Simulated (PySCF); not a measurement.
These 4 structures share the formula C9H18. Method: PySCF, PBE0-D3(BJ)/def2-SVP geometry optimisation, gas phase. Energies are electronic, without zero-point or thermal terms, for one conformer each. No frequencies were run at this level. Point groups hold within 0.08 Å.

Question: Rank from lowest to highest electronic energy at this level (kJ/mol).
A. `[CH3:1][CH:2]([CH3:3])[CH:4]1[CH2:5][CH2:6][CH2:7][CH2:8][CH2:9]1` with C1–C2–C4–C5 -58°, C2–C4–C5–C6 -176°, C4–C5–C6–C7 -56°, C5–C6–C7–C8 55°, C6–C7–C8–C9 -54°
B. `[CH3:1][CH:2]1[CH2:3][CH2:4][CH2:5][CH2:6][CH2:7][CH2:8][CH2:9]1` with C1–C2–C3–C4 -62°, C2–C3–C4–C5 -64°, C3–C4–C5–C6 -46°, C4–C5–C6–C7 100°
C. `[CH3:1][C@@H:2]1[CH2:3][CH2:4][CH2:5][CH2:6][CH2:7][C@H:8]1[CH3:9]` with C1–C2–C3–C4 165°, C2–C3–C4–C5 89°, C3–C4–C5–C6 -39°, C4–C5–C6–C7 -39°
D. `[CH3:1][CH2:2][CH2:3][CH:4]1[CH2:5][CH2:6][CH2:7][CH2:8][CH2:9]1` with C1–C2–C3–C4 175°, C2–C3–C4–C5 -172°, C3–C4–C5–C6 180°, C4–C5–C6–C7 55°, C5–C6–C7–C8 -55°, C6–C7–C8–C9 55°

Answer: D (0.0), A (1.5), C (26.8), B (37.7).

Neighbours about 10 kJ/mol apart or less (CCCC1CCCCC1 and CC(C)C1CCCCC1) can change places with a better method, another conformer or zero-point energy.

```json
{"SMILES": "CCCC1CCCCC1", "E (Eh)": "-353.15836", "E rel (kJ/mol)": "0.0", "dipole (D)": "0.08", "point group": "C1", "A, B, C (MHz)": "3745, 772.0, 677.7"}
{"SMILES": "CC(C)C1CCCCC1", "E (Eh)": "-353.15780", "E rel (kJ/mol)": "1.5", "dipole (D)": "0.04", "point group": "C1", "A, B, C (MHz)": "2843, 1014, 906.1"}
{"SMILES": "C[C@@H]1CCCCC[C@H]1C", "E (Eh)": "-353.14815", "E rel (kJ/mol)": "26.8", "dipole (D)": "0.03", "point group": "C2", "A, B, C (MHz)": "2175, 1361, 936.9"}
{"SMILES": "CC1CCCCCCC1", "E (Eh)": "-353.14401", "E rel (kJ/mol)": "37.7", "dipole (D)": "0.08", "point group": "C1", "A, B, C (MHz)": "2110, 1407, 1011"}
```

Question: As an exercise, what shares would exp(−E/RT) give at 2000 K from these electronic energies alone (no entropy, no degeneracies)?

Answer: RT = 16.629 kJ/mol: CCCC1CCCCC1 45.1 %, CC(C)C1CCCCC1 41.3 %, C[C@@H]1CCCCC[C@H]1C 9.0 %, CC1CCCCCCC1 4.7 %.

Timing: 4 timed runs behind this (PBE0-D3(BJ)/def2-SVP geometry optimisation; inputs of 27 atoms) needed 1.8 to 2.8 min of wall time each, on one thread of Arm Neoverse V1 (where recorded). Some hosts were shared with other jobs.
